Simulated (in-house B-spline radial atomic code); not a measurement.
## RPA and G0W0 on BHandHLYP: Fr II (Fr+)

Configuration [Xe] 4f14 5d10 6s2 6p6, mean-field start BHandHLYP. Computed with a B-spline radial code for spherical atoms: all electrons, scalar-relativistic (spin-free one-electron X2C), finite nucleus, each spin shell either full or empty, empty states to l = 9 with an (l + 1/2)⁻⁴ tail; G0W0 by contour deformation at full frequency.

Without the two-electron picture change, the correlation of inner shells comes somewhat too large for so heavy an element.

Spin-orbit coupling, left out, splits p levels strongly here.

Command:
```bash
python run_gw.py task.json out
```
Settings (radii: box in bohr, nucleus in fm):
```
Z                        87
electrons                86
configuration            [Xe] 4f14 5d10 6s2 6p6
hamiltonian              x2c
method                   bhandhlyp
lmax                     9
rms_radius               5.6951
spin_polarised           False
box_radius               23.78
intervals                69
```

Cost of the run: 18 s on 1 thread of Arm Neoverse N1 (shared host).

Energies (hartree):

| term | value |
| --- | --- |
| mean-field total | -24264.83561 |
| Hartree-Fock functional on these orbitals | -24258.45298 |
| direct second order | -8.4047 |
| second-order exchange | 2.076 |
| SOSEX correction | 1.9711 |

Q: What is the RPA correlation energy, and what remains with SOSEX?

A: RPA gives -7.4835 hartree (-2.37 eV per electron); RPA + SOSEX gives -5.5124, and the second-order doubles -6.3286 hartree (no singles). SOSEX takes back 26 % of the RPA value.

Quasi-particle levels (eV):

```json
{"level": "6p", "occupied": "yes", "mean field": "-20.011", "Σx - vxc": "-1.76", "Σc": "?", "QP weight": "?", "G0W0": "?"}
{"level": "7s", "occupied": "no", "mean field": "-4.901", "Σx - vxc": "1.54", "Σc": "-0.71", "QP weight": "0.981", "G0W0": "-4.067"}
```

G0W0 = mean field + (Σx - vxc) + Σc, with Σc (partial-wave tail included) taken at the quasi-particle energy. Only the outer levels were computed. Levels of low weight are left out.

Q: Where does G0W0 put 6p?

A: At -22.491 eV, with Σc = -0.72 eV and a quasi-particle weight of 0.937. The tabulated removal energy is 22.4 ± 1.9 eV (NIST, semi-empirical); the calculation leaves out spin-orbit coupling, Breit and QED terms, and what these don't explain is the method's own error.
